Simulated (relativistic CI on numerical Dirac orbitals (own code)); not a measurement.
# Line list: Electric-dipole lines, Th12+

These numbers are calculated, not measured: Dirac-Coulomb-Breit CI, orbitals from a KLI potential per configuration, QED by a radiative potential, unscaled Slater integrals (own radial code, finite nucleus).

Configurations in the expansion (outside the closed core [Kr] 4d10 4f14 5s2): 5p6 5d10, 5p6 5d9 5f, 5p6 5d9 6s, 5p6 5d9 6p, 5p6 5d9 5g, 5p5 5d10 5f, 5p6 5d9 6d, 5p6 5d9 7s, 5p6 5d9 7p, 5p5 5d10 5g. Double excitations out of closed p, d and f shells are left out; levels of such configurations are missing from the list, as are those of other unlisted configurations, and high levels can miss mixing partners.

| λ vac (nm) | Lower | Upper | A (s⁻¹) | gf | Branching (%) |
| --- | --- | --- | --- | --- | --- |
| 8.6126 | 5p6 5d9 5f 1H°_5 [32] | 5p5 5d10 5f 3G_4 [102] | 6.65e+11 | 6.65e+00 | 56.7 |
| 9.9819 | 5p6 5d10 1S_0 [1] | 5p6 5d9 5f 1P°_1 [37] | 3.63e+12 | 1.63e+01 | 100.0 |
| 11.916 | 5p6 5d9 5f 3H°_5 [14] | 5p5 5d10 5f 3G_4 [95] | 3.74e+11 | 7.16e+00 | 69.1 |
| 11.920 | 5p6 5d9 5f 3H°_6 [15] | 5p5 5d10 5f 3G_5 [94] | 3.60e+11 | 8.43e+00 | 67.0 |
| 11.951 | 5p6 5d9 5f 3G°_5 [23] | 5p5 5d10 5f 3F_4 [98] | 2.89e+11 | 5.56e+00 | 49.7 |
| 17.591 | 5p6 5d9 5f 3H°_4 [28] | 5p6 5d9 5g 3I_5 [85] | 1.96e+11 | 1.00e+01 | 95.7 |
| 17.646 | 5p6 5d9 5f 3P°_2 [12] | 5p6 5d9 5g 3D_3 [70] | 1.05e+11 | 3.45e+00 | 62.2 |
| 17.668 | 5p6 5d9 5f 3H°_5 [14] | 5p6 5d9 5g 3I_6 [72] | 1.90e+11 | 1.16e+01 | 95.8 |
| 17.755 | 5p6 5d9 5f 3H°_6 [15] | 5p6 5d9 5g 3I_7 [71] | 2.01e+11 | 1.42e+01 | 100.0 |
| 17.834 | 5p6 5d9 5f 3G°_4 [21] | 5p6 5d9 5g 1H_5 [77] | 1.31e+11 | 6.87e+00 | 65.9 |
| 17.834 | 5p6 5d9 5f 3F°_3 [18] | 5p6 5d9 5g 3F_4 [74] | 9.28e+10 | 3.98e+00 | 50.6 |
| 17.947 | 5p6 5d9 5f 1H°_5 [32] | 5p6 5d9 5g 3I_6 [86] | 1.96e+11 | 1.23e+01 | 98.7 |
| 18.090 | 5p6 5d9 5f 3F°_4 [22] | 5p6 5d9 5g 3G_5 [75] | 1.19e+11 | 6.42e+00 | 63.8 |
| 18.120 | 5p6 5d9 5f 3G°_4 [35] | 5p6 5d9 5g 3H_5 [89] | 1.74e+11 | 9.44e+00 | 90.5 |
| 18.150 | 5p6 5d9 5f 3G°_5 [23] | 5p6 5d9 5g 3H_6 [76] | 1.70e+11 | 1.09e+01 | 86.7 |
| 18.284 | 5p6 5d9 5f 1F°_3 [24] | 5p6 5d9 5g 1G_4 [78] | 1.28e+11 | 5.78e+00 | 69.9 |
| 27.925 | 5p6 5d9 6p 3P°_2 [6] | 5p6 5d9 6d 3F_3 [41] | 2.64e+10 | 2.16e+00 | 34.5 |
| 28.216 | 5p6 5d9 6p 3F°_3 [7] | 5p6 5d9 6d 3F_3 [41] | 3.13e+10 | 2.62e+00 | 41.0 |
| 28.230 | 5p6 5d9 6p 3P°_2 [6] | 5p6 5d9 6d 3D_2 [40] | 4.56e+10 | 2.73e+00 | 59.4 |
| 28.482 | 5p6 5d9 6p 3F°_2 [8] | 5p6 5d9 6d 3G_3 [49] | 5.92e+10 | 5.04e+00 | 76.5 |
| 28.765 | 5p6 5d9 6p 3F°_3 [7] | 5p6 5d9 6d 3G_4 [39] | 6.01e+10 | 6.71e+00 | 78.9 |
| 29.117 | 5p6 5d9 6p 3P°_2 [6] | 5p6 5d9 6d 3S_1 [38] | 5.94e+10 | 2.27e+00 | 78.1 |
| 35.267 | 5p6 5d9 6s 3D_3 [2] | 5p6 5d9 6p 3D°_3 [20] | 1.38e+10 | 1.80e+00 | 62.8 |
| 36.902 | 5p6 5d9 6s 3D_2 [3] | 5p6 5d9 6p 1P°_1 [17] | 2.44e+10 | 1.50e+00 | 19.6 |
| 37.078 | 5p6 5d9 6s 3D_3 [2] | 5p6 5d9 6p 3F°_4 [13] | 2.35e+10 | 4.36e+00 | 100.0 |
| 37.131 | 5p6 5d9 6s 3D_2 [3] | 5p6 5d9 6p 1D°_2 [16] | 1.54e+10 | 1.59e+00 | 79.8 |
| 37.156 | 5p6 5d9 6s 1D_2 [5] | 5p6 5d9 6p 3F°_3 [29] | 2.40e+10 | 3.48e+00 | 98.3 |
| 37.526 | 5p6 5d9 6p 3F°_4 [13] | 5p6 5d9 6d 3G_5 [43] | 3.69e+10 | 8.57e+00 | 71.5 |
| 37.765 | 5p6 5d9 6p 3F°_3 [29] | 5p6 5d9 6d 3G_4 [52] | 3.69e+10 | 7.10e+00 | 72.8 |
| 58.779 | 5p6 5d9 6s 3D_3 [2] | 5p6 5d9 6p 3P°_2 [6] | 5.60e+09 | 1.45e+00 | 87.5 |

Terms are leading LS components. Brackets give the number of a level in order of energy, since labels repeat. The list gives strong lines, with weight on those to low levels, without lines whose two gauges differ by over a factor of 2.5, among the lowest 103 of 115 levels, so that lines to higher ones, which can be the strongest, are missing. Levels whose partners in the same complex of configurations lie outside the list can be far off, and so can their lines. Rates are taken at the computed energies, electric ones in the length gauge.

At this charge transitions that keep the count of f electrons are usually good to a few per cent. Levels and lines within the n = 5 or 6 shells can be off by up to 10 % or somewhat more, and those that change n by about 2 %, since core polarisation is missing. Levels that differ in their count of f electrons can be misplaced by several ten thousand cm⁻¹, since the correlation energy of f electrons is missing or only estimated; rates across such gaps can be off by orders of magnitude.

LS names give the leading component of a level, which can be under half, so a name can repeat, a term be missing and a line seem to break the LS rules.

Timing: the calculation behind this took 1.9 s on one thread of Intel Xeon Platinum 8259CL (Skylake/Cascade Lake). The host was shared with other jobs, which can slow a run.
